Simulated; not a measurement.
Results of a calculation; reference values are marked as such.
Q: Fm4+, configuration [Rn] 5f10 (the NIST ground configuration). Code: a radial shooting solver on a logarithmic mesh with Libxc functionals. Model: scalar-relativistic Kohn-Sham, BLYP, spin-polarised, spherical densities, finite nucleus; open shells are filled with parallel spins first (spin-orbit coupling, left out, can overturn this in heavy ions); Fermi nuclear charge, rms radius 5.89 fm (estimated from 0.836 A^(1/3) + 0.57 fm). Some entries of the table are withheld. Estimate them.

orbital,occ.,eigenvalue (hartree),<1/r> (bohr^-1),<r> (bohr)
1s down,1,-5241.145,143.7,0.01200
1s up,1,-5241.145,143.7,0.01200
2s up,1,-1014.261,33.95,0.05032
2s down,1,-1014.260,33.95,0.05032
2p up,3,-815.7454,26.91,0.04811
2p down,3,-815.7446,26.91,0.04811
3s up,1,-264.0579,12.40,0.1301
3s down,1,-264.0350,12.40,0.1301
3p up,3,-209.9837,10.45,0.1364
3p down,3,-209.9593,10.46,0.1364
3d up,5,-168.9282,9.593,0.1246
3d down,5,-168.9089,9.594,0.1246
4s up,1,-71.69833,5.437,0.2794
4s down,1,-71.68372,5.436,0.2794
4p up,3,-54.09341,4.666,0.3047
4p down,3,-54.08133,4.666,0.3047
4d up,5,-38.45549,4.208,0.3149
4d down,5,-38.44190,4.208,0.3149
4f up,7,-22.64397,3.870,0.3047
4f down,7,-22.62220,3.870,0.3046
5s up,1,-17.85615,2.517,0.5667
5s down,1,-17.78801,2.522,0.5659
5p up,3,-12.20657,2.138,0.6426
5p down,3,-12.12059,2.143,0.6417
5d up,5,-6.84219,1.801,0.7400
5d down,5,-6.74469,1.804,0.7393
6s up,1,-3.89145,1.092,(1)
6s down,1,-3.81321,1.084,(2)
6p up,3,-2.50141,(3),(4)
6p down,3,-2.44694,(5),(6)
5f up,7,-1.92684,1.288,1.019
5f down,3,-1.83423,1.278,1.031

A: 
(1) 6s up <r> (bohr): 1.220
(2) 6s down <r> (bohr): 1.227
(3) 6p up <1/r> (bohr^-1): 0.8622
(4) 6p up <r> (bohr): 1.502
(5) 6p down <1/r> (bohr^-1): 0.8523
(6) 6p down <r> (bohr): 1.516

Cost: the run behind this took 0.44 s of wall time on one thread (processor not recorded).
